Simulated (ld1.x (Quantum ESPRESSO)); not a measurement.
## samarium: excitation energies, all-electron against TM semilocal

ld1.x (Quantum ESPRESSO) 7.5 input, shortened:

```
&input
   title='Sm', zed=62., rel=1, dft='WC', iswitch=3,
   config='[Xe] 4f5 5d1 6s2 6p0'
 /
 &inputp
   pseudotype=1, tm=.true., lloc=2,
   nlcc=.true., new_core_ps=.true., rcore=1.15
 /
3
5S  1  0   2.00   0.00  1.60  1.60  0.0
5P  2  1   6.00   0.00  1.80  1.80  0.0
5D  3  2   1.00   0.00  2.00  2.00  0.0
 &test
   configts(1)='5s2 5p6 5d1 6s2 6p0'
 /
```

Occupied shells without a wave of their own: 6s. They enter only through the test configuration that unscreens the potential, and ld1.x also counts them in the model core charge.

Energies are relative to the spin-unpolarised reference configuration 5s2 5p6 5d1 6s2 6p0; without spin polarisation the order of configurations can differ from experiment. Not all tests gave a result: 1 of 7 tests not solved or not reliable. Left out of the table: 5s2 5p6 5d1 6s0 6p2 (solver errors, printed error -26.6 eV).

ld1.x takes every shell without a wave as core, so the model core holds the 6s electrons as well and exchange and correlation see them twice. This cancels in the reference configuration, but the file is broken for other ones, and its errors say nothing about a proper core correction.

```tsv
valence configuration	charge	ΔE all-electron (eV)	error AE − PS (meV)
5s2 5p6 5d1 6s1 6p0	+1	6.483	-289
5s2 5p6 5d1 6s0 6p0	+2	18.139	-1148
5s2 5p6 5d0 6s0 6p0	+3	37.802	-1754
5s2 5p5 5d1 6s2 6p0	+1	30.916	-182
5s2 5p6 5d0 6s2 6p0	+1	6.252	-73
5s2 5p6 5d2 6s1 6p0	0	1.461	-109
```

Levels in the configuration 5s2 5p6 5d1 6s0 6p0:

```json
{"level": "5s", "all-electron (eV)": "-60.217", "pseudo (eV)": "-60.748"}
{"level": "5p", "all-electron (eV)": "-39.420", "pseudo (eV)": "-39.901"}
{"level": "5d", "all-electron (eV)": "-15.091", "pseudo (eV)": "-15.668"}
```

These tests converged, but a pseudo level misses the all-electron one widely, so the file describes the atom poorly there or has found another state: 5s2 5p6 5d1 6s1 6p0: empty 6p by 3.5 eV; 5s2 5p6 5d1 6s0 6p0: empty 6p by 7.3 eV; 5s2 5p6 5d0 6s0 6p0: empty 6p by 11.7 eV; 5s2 5p5 5d1 6s2 6p0: empty 6p by 4.3 eV; 5s2 5p6 5d0 6s2 6p0: empty 6p by 4.4 eV.

Cost: the calculation behind this took 1.6 s of wall time on one thread (processor not recorded).
